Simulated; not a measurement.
Saddle point of C2H7AlClN, singlet (C₂H₇AlClN ([CH3][NH][Al]([CH3])[Cl]) → CH₃AlClN ([CH3][N][Al][Cl]) + CH₄; bonds formed: C2–H5; bonds broken: Al1–C2, N3–H5), PBE0-D4/def2-TZVP structure:

Al1  (0.569, -0.026, 1.070)
C2  (1.197, 1.454, -0.381)
N3  (-0.590, -0.620, 0.019)
C4  (-1.642, -1.525, -0.297)
H5  (0.281, 0.601, -0.538)
Cl6  (1.740, 0.195, 2.790)
H7  (2.245, 1.142, -0.372)
H8  (1.050, 2.302, 0.294)
H9  (0.999, 1.829, -1.389)
H10  (-2.588, -0.996, -0.479)
H11  (-1.419, -2.096, -1.208)
H12  (-1.842, -2.261, 0.492)
(Å)

Energies are electronic, without zero-point energy. Barriers and step energies count from the start structure reached by relaxing down the imaginary mode; all methods use the PBE0-D4 structures, on which another method's saddle can fall below an end. Computed with an electronic-structure code (basis: def2-TZVPP, with def2-QZVPP for the basis limit); correlated methods freeze the cores. B3LYP uses VWN-RPA correlation. Extrapolation: Hartree–Fock as exp(−7.88 √X), correlation as X^−2.97.

```tsv
method	barrier (kcal/mol)	step energy (kcal/mol)
SPW92	?	67.64
PBE-D4	66.89	63.39
BLYP-D4	69.55	60.60
r2SCAN-D4	71.33	67.14
B97M-V	75.45	67.58
PBE0-D4	?	69.14
B3LYP-D4	74.97	65.75
r2SCAN0-D4	?	71.07
BHLYP-D4	82.78	71.67
CAM-B3LYP-D4	78.22	69.49
wB97X-V	79.14	71.26
wB97M-V	77.51	69.83
B2PLYP	74.77	65.39
PBE-QIDH	76.60	70.49
RPA on PBE	75.42	65.07
HF	94.23	75.01
MP2	73.74	65.85
CCSD	80.26	69.52
CCSD(T)	76.48	67.33
```

(1) Fill in the withheld barriers. (To be estimated.)

T1 diagnostic: at most 0.018. The end structure is not quite a true minimum (one mode of 37i cm⁻¹).

Results:

(1) By the calculation: SPW92 63.48; r2SCAN0-D4 76.25; PBE0-D4 73.80 kcal/mol. Each is the energy of the saddle less that of the start structure, by the same method.

For comparison, the barrier by CCSD(T) at an estimated basis limit (MP2 extrapolated from triple and quadruple zeta, plus CCSD(T) − MP2 in triple zeta) is 76.37 kcal/mol.

Labels in which every atom is bracketed show which atoms are joined, not bond orders.

For scale, one of the runs: CCSD(T)/def2-TZVPP, 275 basis functions, launched by `dft run in.yaml --threads 8 --pin off --events-out ev --progress --plain --max-ram 19148MiB`. The run took 2.2 min on 8 CPU threads of an Arm Neoverse V1 (shared host), with 7.2 GiB of host memory at its peak.
